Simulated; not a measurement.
A set of 12 reactions (substitution), with CCSD(T)/CBS values in kJ/mol:

```
                                                                      reaction     ΔE
                       `B/N=C(/C)Cl` + `O[SiH2]CS` → `CSC[SiH2]O` + `B/N=C\Cl`   32.2
                                            `COC(C)N` + H–F → `CC(N)F` + CH₃OH   -0.1
                    `O[SiH](S)CF` + `C[SiH](O)F` → `C[SiH](F)OCF` + `O[SiH2]S`   36.1
                             `CBC(N)[SiH3]` + `C#CO` → `C#COC(N)[SiH3]` + `BC`   74.5
                     `C#CC(F)[SiH3]` + `COC(=O)O` → `C#COC(=O)OC` + `FC[SiH3]`  105.7
          `NCO[SiH2][AlH2]` + `[NH2][AlH2]` → `NC[NH][AlH2]` + `O[SiH2][AlH2]`    0.8
                                       `NC(O)[SeH]` + H₂S → `NC(S)[SeH]` + H₂O  -22.6
                                   `N=C(O)CN` + `C#CNC` → `C#CN(C)CN` + `N=CO`   16.9
                                  `FC[CH2][ZnH]` + `OCF` → `FCCOCF` + `[ZnH2]`   66.2
                                   `FC[CH2][ZnH]` + NH₃ → `N[CH2][ZnH]` + `CF`   78.9
`COC(C)N` + `[Cl][Hf]([Cl])([Cl])[SeH]` → `C[Se][Hf]([Cl])([Cl])[Cl]` + `COCN`   21.1
                  `CC(=O)C(C)(C)C(C)(C)C` + HCl → `CC(C)(C)Cl` + `CC(=O)C(C)C`   -5.0
```

Program: an electronic-structure code. Geometries: PBE0-D4/def2-TZVP. ΔE: electronic, gas phase. CCSD(T)/CBS is the MP2 limit (def2-TZVPP, def2-QZVPP) plus CCSD(T) − MP2 in def2-TZVPP, frozen cores. This one scheme is used for every species. Double bonds are as drawn, so ΔE can hold a change between cis and trans. Functionals use def2-TZVPP. B3LYP here is the variant with VWN-RPA as its local correlation; programs differ in this. def2 core potentials past Kr. For Hf, Se outer-core shells are correlated without core-valence functions, which leaves a few kJ/mol of doubt a bond. Scalar relativity is left out up to krypton. One conformer a species, not always the lowest.

Q: Give the mean, mean absolute and largest difference (level minus CCSD(T)/CBS, kJ/mol) for: r2SCAN-D4, ωB97X-V, ωB97M-V, PBE0, B3LYP, HF/def2-TZVPP, MP2/def2-TZVPP, SCS-MP2/def2-TZVPP, CCSD/def2-TZVPP, CCSD(T)/def2-TZVPP, HF/def2-QZVPP, MP2/def2-QZVPP, MP2/CBS(def2), CCSD/CBS(def2). (An estimate is asked.)

A: Computed: 
| level | mean | mean absolute | largest |
| --- | --- | --- | --- |
| r2SCAN-D4 | -1.1 | 5.4 | 16.1 |
| ωB97X-V | -2.6 | 6.1 | 12.6 |
| ωB97M-V | -0.4 | 3.6 | 10.4 |
| PBE0 | -3.0 | 6.7 | -26.9 |
| B3LYP | -6.9 | 11.6 | -43.2 |
| HF/def2-TZVPP | -8.9 | 17.6 | -52.4 |
| MP2/def2-TZVPP | 1.0 | 3.8 | 10.3 |
| SCS-MP2/def2-TZVPP | -2.3 | 3.1 | -6.7 |
| CCSD/def2-TZVPP | -0.8 | 3.3 | 10.0 |
| CCSD(T)/def2-TZVPP | -0.2 | 2.9 | 7.7 |
| HF/def2-QZVPP | -9.1 | 17.7 | -53.0 |
| MP2/def2-QZVPP | 1.0 | 4.1 | -7.6 |
| MP2/CBS(def2) | 1.2 | 4.6 | -10.7 |
| CCSD/CBS(def2) | -0.6 | 2.0 | -6.9 |

The largest T1 diagnostic in the set is 0.016, for `[ZnH2]` (customary mark 0.02).

CCSD(T)/CBS is a level of theory with its own doubt, and the functionals carry their triple-zeta basis error, so these figures describe this set and don't rank the functionals.

Wall-clock times of runs on species here (2 to 28 atoms): PBE0-D4/def2-TZVPP single point (46 runs), 0.15 to 67 s each on 2 to 4 threads, plus one NVIDIA H100 GPU for 2 of the runs; wB97X-V/def2-TZVPP single point (46 runs), 0.4 s to 2.6 min each on 2 to 4 threads, plus one NVIDIA H100 GPU for 2 of the runs; wB97M-V/def2-TZVPP single point (46 runs), 0.55 s to 2.6 min each on 2 to 4 threads, plus one NVIDIA H100 GPU for 2 of the runs; CCSD(T)/def2-QZVPP single point (12 runs), 0.75 s to 9.2 min each on 2 to 4 threads, plus one NVIDIA H100 GPU for 2 of the runs; PBE0-D4/def2-TZVP relaxation (46 runs), 0.6 s to 4.8 min each on 2 to 4 threads, plus one NVIDIA H100 GPU for 3 of the runs; PBE0-D4/def2-TZVP vibrational analysis (41 runs), 0.8 s to 4.2 min each on 2 to 4 threads. They ran on various AMD EPYC, Arm Neoverse and Intel Xeon processors (where recorded). Some hosts and some GPUs were shared with other jobs. The program was a development build.
